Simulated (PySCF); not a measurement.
Screening by computed properties: pick the candidate that meets the target.

All species are isolated and taken at one optimised geometry, non-relativistic unless stated. Electronic properties by PySCF.

The conformers computed, where there is a choice (atom-mapped SMILES and torsion angles):
- `[CH2:1]=[C:2]([CH2:3][CH3:4])[C:5](=[CH2:6])[CH2:7][CH2:8][F:9]`: C1–C2–C3–C4 -114°, C1–C2–C5–C6 -139°, C2–C5–C7–C8 63°, C5–C7–C8–F9 -178°
- `[CH3:1][C:2](=[O:3])[NH:4][CH2:5][CH2:6][S:7]([CH3:8])(=[O:9])=[O:10]`: C1–C2–N4–C5 174°, C2–N4–C5–C6 -105°, N4–C5–C6–S7 -64°, C5–C6–S7–C8 -75°
- `[CH2:1]=[C:2]([CH3:3])[SiH2:4][C@H:5]([F:6])[C:7]([F:8])([F:9])[F:10]`: C1–C2–Si4–C5 -115°, C2–Si4–C5–F6 -63°, Si4–C5–C7–F8 55°
- `[F:1][c:2]1[cH:3][cH:4][cH:5][cH:6][c:7]1[P:8]1[CH2:9][CH2:10][CH2:11]1`: C6–C7–P8–C9 -119°
- `[CH3:1][O:2][c:3]1[c:4]([CH3:5])[cH:6][cH:7][c:8]2[c:9]1[CH2:10][CH2:11]2`: C1–O2–C3–C4 180°

Question: Wanted: HOMO–LUMO gap above 7.6 eV (PBE0/pcSseg-1) and dipole moment above 2.5 D (PBE0/pcSseg-1), at GFN2-xTB geometries. Which candidate meets both?
A. `C=C(C)[SiH2][C@H](F)C(F)(F)F`
B. `CC(=O)NCCS(C)(=O)=O`
C. `C=C(CC)C(=C)CCF`
D. `COC1=C(C)C=CC2=C1CC2`
E. `Fc1ccccc1P1CCC1`

Answer: B. Computed values:
```csv
species,HOMO–LUMO gap,dipole moment
Fc1ccccc1P1CCC1,5.69 eV,2.16 D
C=C(CC)C(=C)CCF,6.22 eV,1.99 D
COC1=C(C)C=CC2=C1CC2,6.36 eV,1.70 D
C=C(C)[SiH2][C@H](F)C(F)(F)F,7.35 eV,2.83 D
CC(=O)NCCS(C)(=O)=O,7.93 eV,4.00 D
```

Question: Wanted: HOMO energy below -6.3 eV (PBE0/pcSseg-1) and smallest rotational constant above 0.65 GHz (GFN2-xTB), at GFN2-xTB geometries. Which candidate meets both?
A. `CC(=O)NCCS(C)(=O)=O`
B. `C=C(CC)C(=C)CCF`
C. `COc1c(C)ccc2c1CC2`
D. `Fc1ccccc1P1CCC1`

Answer: B. Computed values:
```
            species  HOMO energy  smallest rotational constant
CC(=O)NCCS(C)(=O)=O     -7.34 eV                     0.555 GHz
    C=C(CC)C(=C)CCF     -6.92 eV                     0.933 GHz
    Fc1ccccc1P1CCC1     -6.33 eV                     0.622 GHz
  COc1c(C)ccc2c1CC2     -6.19 eV                     0.678 GHz
```

Cost: 5 timed runs behind this (PBE0/pcSseg-1 NMR shielding; inputs of 18 to 23 atoms) took 29 s to 2.3 min of wall time each (median 55 s), on one thread of various Arm Neoverse and Intel Xeon processors (where recorded). Some hosts were shared with other jobs, which can slow a run.
